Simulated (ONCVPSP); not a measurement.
**Pseudopotential generation for caesium (Cs): ONCV, PBE, non-relativistic.**

```json
{
  "Element": "caesium",
  "Generator": "ONCVPSP 4.0.1",
  "Type": "optimised norm-conserving Vanderbilt (ONCV)",
  "Functional": "PBE",
  "Relativity": "non-relativistic",
  "Frozen core": "[Xe]",
  "Valence charge": "1",
  "Reference configuration": "6s1",
  "Partial waves": "6s: rc 3.60 bohr, ncon 3, nbas 7, qcut 2.2 1/bohr, 2 projectors, debl 2.8 Ha; p scattering state at 0.09 Ha: rc 3.30 bohr, ncon 4, nbas 7, qcut 2.5 1/bohr, 2 projectors, debl 2.4 Ha; d scattering state at 0.22 Ha: rc 3.80 bohr, ncon 4, nbas 8, qcut 2.4 1/bohr, 2 projectors, debl 3.1 Ha; f scattering state at 0.44 Ha: rc 3.25 bohr, ncon 4, nbas 9, qcut 3.4 1/bohr, 2 projectors, debl 3.6 Ha",
  "Local potential": "polynomial inside 2.45 bohr (lpopt 5, dvloc0 -1 Ha)",
  "Core correction": "Teter function, fcfact 2, rcfact 1.75"
}
```

**Question.** Does this generation succeed?

**Answer.** No. ONCVPSP 4.0.1 stopped with "ERROR pspot: first pseudo wave function has node, program will stop": the optimised pseudo-wave of the first projector has a node, so the radial equation cannot be inverted for a potential. It happened in the s channel.

Time and hardware: the ONCVPSP run behind this lasted 0.59 s of wall time on one thread (processor not recorded).
